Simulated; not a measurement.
**Which method gave which barrier?**

Saddle point of C3H10Si, closed shell (C₃H₁₀Si (CC[SiH2]C) → CH₄Si ([CH3][SiH]) + C₂H₆ (CC); bonds formed: C2–H4; bonds broken: Si1–C2, Si1–H4), PBE0-D4/def2-TZVP structure:

| atom | x (Å) | y (Å) | z (Å) |
| --- | --- | --- | --- |
| Si1 | -0.2460 | 1.6067 | 0.2913 |
| C2 | 1.0447 | -0.2591 | 0.4283 |
| C3 | 1.0082 | -1.1713 | -0.7740 |
| H4 | 1.0088 | 1.0643 | -0.3470 |
| H5 | -0.0101 | 1.7955 | 1.7520 |
| C6 | -1.8265 | 0.6117 | 0.0180 |
| H7 | 0.4614 | -0.6412 | 1.2648 |
| H8 | 2.0540 | -0.0391 | 0.7780 |
| H9 | 1.4966 | -2.1258 | -0.5555 |
| H10 | 1.5182 | -0.7318 | -1.6361 |
| H11 | -0.0179 | -1.3928 | -1.0752 |
| H12 | -1.9186 | -0.2485 | 0.6876 |
| H13 | -2.6871 | 1.2661 | 0.1839 |
| H14 | -1.8857 | 0.2655 | -1.0162 |

Basis: def2-TZVPP, with def2-QZVPP for the basis limit; cores frozen in the correlated methods. B3LYP uses VWN-RPA correlation. Extrapolation: Hartree–Fock as exp(−7.88 √X), correlation as X^−2.97. Four methods, as single points on the PBE0-D4 structures, gave these electronic barriers from the start structure: 273.9, 297.2, 304.6, 381.2 kJ/mol.

The methods were, in alphabetical order, B3LYP-D4, BLYP-D4, CCSD(T), HF. Which gave which? (A judgement: the text doesn't fix the answer.)

Computed: BLYP-D4 273.9; B3LYP-D4 297.2; CCSD(T) 304.6; HF 381.2 kJ/mol. For comparison, CCSD(T) at an estimated basis limit (MP2 extrapolated from triple and quadruple zeta, plus CCSD(T) − MP2 in triple zeta) gives 304.7 kJ/mol.

T1 diagnostic: at most 0.014. The restricted Hartree–Fock reference is unstable towards an unrestricted one at one or more of these structures.

Losses and insertions of silylenes and their heavier kin drive the gas-phase chemistry of silicon and germanium vapour deposition.

Labels in which every atom is bracketed show which atoms are joined, not bond orders.

For scale, one of the runs: CCSD(T)/def2-TZVPP, 275 basis functions, launched by `dft run in.yaml --threads 4 --pin off --events-out ev --progress --plain --max-ram 9574MiB`. The run took 2.2 min on 4 CPU threads of an Arm Neoverse V2 (shared host), with 7.4 GiB of host memory at its peak.
